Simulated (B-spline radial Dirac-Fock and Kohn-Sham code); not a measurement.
## X-ray form factors of mendelevium in several charge states

Calculated with a radial finite-basis atomic code, using relativistic Hartree-Fock (Dirac-Fock) wave functions, averaged over the configuration.

Configurations: Md⁴³⁺ [Kr] 4d10 4f12; Md⁴⁵⁺ [Kr] 4d10 4f10; Md⁴⁶⁺ [Kr] 4d10 4f9; Md⁴⁸⁺ [Kr] 4d10 4f7; Md⁴⁹⁺ [Kr] 4d10 4f6. The first column is f₀ of Md⁴³⁺, the others are differences from it.

| s (Å⁻¹) | Md⁴³⁺ | Δ Md⁴⁵⁺ | Δ Md⁴⁶⁺ | Δ Md⁴⁸⁺ | Δ Md⁴⁹⁺ |
| --- | --- | --- | --- | --- | --- |
| 0 | 58.000 | -2.000 | -3.000 | -5.000 | -6.000 |
| 0.1 | 57.765 | -1.982 | -2.973 | -4.956 | -5.949 |
| 0.2 | 57.069 | -1.928 | -2.894 | -4.828 | -5.797 |
| 0.3 | 55.935 | -1.841 | -2.766 | -4.621 | -5.551 |
| 0.4 | 54.403 | -1.726 | -2.595 | -4.344 | -5.224 |
| 0.5 | 52.521 | -1.588 | -2.390 | -4.011 | -4.829 |
| 0.7 | 47.954 | -1.266 | -1.913 | -3.233 | -3.905 |
| 0.9 | 42.760 | -0.927 | -1.409 | -2.406 | -2.920 |
| 1.1 | 37.453 | -0.616 | -0.943 | -1.634 | -1.998 |
| 1.4 | 30.164 | -0.256 | -0.401 | -0.724 | -0.902 |
